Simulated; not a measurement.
Species: Br2+. Configuration: [Ar] 3d10 4s2 4p3. Calculated with a radial shooting solver on a logarithmic mesh with Libxc functionals: Dirac Kohn-Sham, PBEsol, spin-unpolarised, spherical densities, finite nucleus; open shells are shared between the two j in proportion to 2j + 1; Fermi nuclear charge, rms radius 4.1629 fm.

Radial electron density D(r) = 4 pi r^2 rho(r):

r (bohr),D(r) (e/bohr)
0.001429,0.8544
0.00165,1.111
0.001906,1.442
0.002201,1.866
0.002542,2.407
0.002936,3.094
0.003391,3.959
0.003916,5.042
0.004522,6.384
0.005223,8.030
0.006032,10.02
0.006966,12.41
0.008045,15.20
0.009291,18.41
0.01073,22.00
0.01239,25.90
0.01431,29.95
0.01653,33.96
0.01909,37.64
0.02204,40.68
0.02546,42.75
0.0294,43.59
0.03395,43.13
0.03921,41.51
0.04529,39.22
0.0523,37.00
0.0604,35.78
0.06976,36.33
0.08056,38.96
0.09304,43.22
0.1075,47.84
0.1241,51.02
0.1433,51.14
0.1655,47.55
0.1911,41.12
0.2208,34.14
0.2549,29.25
0.2944,28.11
0.34,30.32
0.3927,33.56
0.4535,34.99
0.5238,32.87
0.6049,27.38
0.6986,20.29
0.8068,13.67
0.9317,8.881
1.076,6.167
1.243,4.922
1.435,4.294
1.657,3.665
1.914,2.831
2.211,1.902
2.553,1.087
2.948,0.5212
3.405,0.2072
3.933,0.06697
4.542,0.01705
5.245,0.003286
6.057,0.0004609

D(r) has 3 maxima, at r = 0.0301, 0.134, 0.450 bohr, and minima at 0.0624, 0.285 bohr, inside which lie 2.08, 11.02 electrons.

The calculation behind this took 0.15 s of wall time on one thread (processor not recorded).
